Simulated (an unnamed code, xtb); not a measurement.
One start relaxed at several levels (xtb for GFN2-xTB, else the unnamed code in def2-TZVP; the unnamed code runs restricted): C5H10, drawn as C[C]C(C)C.

```xyz
15

C      0.1681     1.4116    -1.6673
C     -1.2843    -0.2765     0.6428
C      1.0569    -0.9917     1.2096
C      0.1509    -0.4128     0.1215
C      0.7072     0.9470    -0.3189
H      0.3818     0.6540    -2.4503
H      0.6699     2.3608    -1.9457
H     -0.9241     1.5957    -1.6106
H     -1.6514    -1.2568     1.0149
H     -1.9650     0.0504    -0.1704
H     -1.3315     0.4620     1.4720
H      0.6928    -1.9947     1.5192
H      2.0926    -1.1053     0.8230
H      1.0775    -0.3263     2.0999
H      0.1587    -1.1174    -0.7397
```
Charge 0, spin multiplicity 1.

Bonds are judged by distance (1.2 times the sum of covalent radii, 1.32 for bridging hydrogen, 1.5 where pieces are held stiffly; atoms across a flat four-ring of two O, N, S or halogen bridges, and doubly bridged s-block atoms, are not joined).

```json
[
 {"level": "GFN2-xTB", "first stationary point": "minimum", "lowering from it (kcal/mol)": "0.0", "final structure": "same bonds", "point group": "C1", "C–C bonds (Å)": "1.470 to 1.546", "C–H bonds (Å)": "1.087 to 1.103", "lowest mode (cm⁻¹)": "91", "rough cost (core-s, shared machine)": "-"},
 {"level": "PBE0-D3(BJ)", "first stationary point": "minimum", "lowering from it (kcal/mol)": "0.0", "final structure": "same bonds", "point group": "C1", "C–C bonds (Å)": "1.461 to 1.552", "C–H bonds (Å)": "1.091 to 1.109", "lowest mode (cm⁻¹)": "109", "rough cost (core-s, shared machine)": "1000"}
]
```

The multiplicity was held at 1; other spin states were not compared, and one may lie lower.
GFN2-xTB: Another start of this set ends 69.7 kcal/mol lower at this level (CC1(C)CC1; C2v).
PBE0-D3(BJ): Another start of this set ends 70.7 kcal/mol lower at this level (C=C(C)CC; C1).
